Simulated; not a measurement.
Consider the redistribution: `B[Se]C=O` + `CO[SiH2][AlH2]` → `O=C[SeH]` + `BCO[SiH2][AlH2]`.

Isolated molecules relaxed with PBE0-D4/def2-TZVP; ΔE leaves out vibrations. CBS: MP2 limit from def2 TZ/QZ plus the TZ coupled-cluster correction, frozen cores. DFT in def2-TZVPP. B3LYP here is the variant with VWN-RPA as its local correlation; programs differ in this. For Se outer-core shells are correlated without core-valence functions, which leaves a few kJ/mol of doubt a bond. Scalar relativity is left out up to krypton. Each species was taken in one conformer, which may not be the lowest.

`B[Se]C=O`:

Cartesian coordinates in Å:
```
B -1.204 -0.469 0.601
Se -0.702 0.254 -1.081
C 1.198 0.492 -0.666
O 1.987 0.936 -1.429
H -2.343 -0.766 0.772
H -0.364 -0.606 1.439
H 1.428 0.159 0.364
```

`CO[SiH2][AlH2]`:

Z-matrix (Å, degrees):
```
C
O 1 1.409
H 1 1.092 2 108.4
H 1 1.097 2 111.4 3 -119.4
H 1 1.097 2 111.4 3 119.4
Si 2 1.654 1 121.6 3 -179.6
Al 6 2.459 2 108.9 1 179.9
H 6 1.500 2 109.6 1 -57.1
H 6 1.500 2 109.5 1 56.9
H 7 1.588 6 122.1 2 -0.1
H 7 1.591 6 118.8 2 180.0
```

`O=C[SeH]`:

Cartesian coordinates in Å:
```
O 0.098 -1.259 -1.252
C -0.168 -0.487 -0.389
Se 1.088 0.813 0.280
H -1.151 -0.435 0.113
H 0.134 1.368 1.248
```

`BCO[SiH2][AlH2]`:

```xyz
13

B     0.679    2.278   -0.154
C     0.637    0.905   -0.872
O     1.206   -0.206   -0.206
Si    0.365   -1.051    0.941
Al   -1.673   -2.128    0.045
H     0.228    3.222   -0.737
H     1.158    2.416    0.932
H     1.176    1.037   -1.825
H    -0.398    0.694   -1.203
H    -0.011   -0.147    2.079
H     1.330   -2.048    1.480
H    -2.260   -1.746   -1.385
H    -2.438   -3.226    0.906
```

CCSD(T)/CBS gives +1.05 eV.

Q: Another level gave +1.06 eV. Which?
A. PBE0/def2-TZVPP
B. MP2/def2-TZVPP
C. B3LYP-D4/def2-TZVPP
D. CCSD(T)/def2-TZVPP

A: D. CCSD(T)/def2-TZVPP 1.06, B3LYP-D4 0.96, PBE0 1.00, MP2/def2-TZVPP 1.10 eV.

Largest T1 diagnostic among the species: 0.016.

In def2-TZVPP, CCSD(T) changes the Hartree–Fock value by +0.10 eV (the triples alone add +0.03 eV) and MP2 changes it by +0.14 eV.

CCSD(T)/CBS has its own doubt, a few kJ/mol and more with outer-core shells, so smaller differences from it don't rank the levels.

Wall-clock times of runs on species here (5 to 13 atoms): PBE0-D4/def2-TZVPP single point (4 runs), 2.9 to 4.8 s each on 2 to 4 threads; B3LYP-D4/def2-TZVPP single point (4 runs), 3.4 to 7.5 s each on 2 to 4 threads; PBE0-D4/def2-TZVP relaxation (4 runs), 23 to 75 s each on 2 to 4 threads; PBE0-D4/def2-TZVP vibrational analysis (3 runs), 69 s to 3.5 min each on 2 threads; CCSD(T)/def2-TZVPP single point (4 runs), 36 s to 9.1 min each on 2 to 4 threads. They ran on Arm Neoverse N1 or Arm Neoverse V1. The hosts were shared, and the program was a development build.
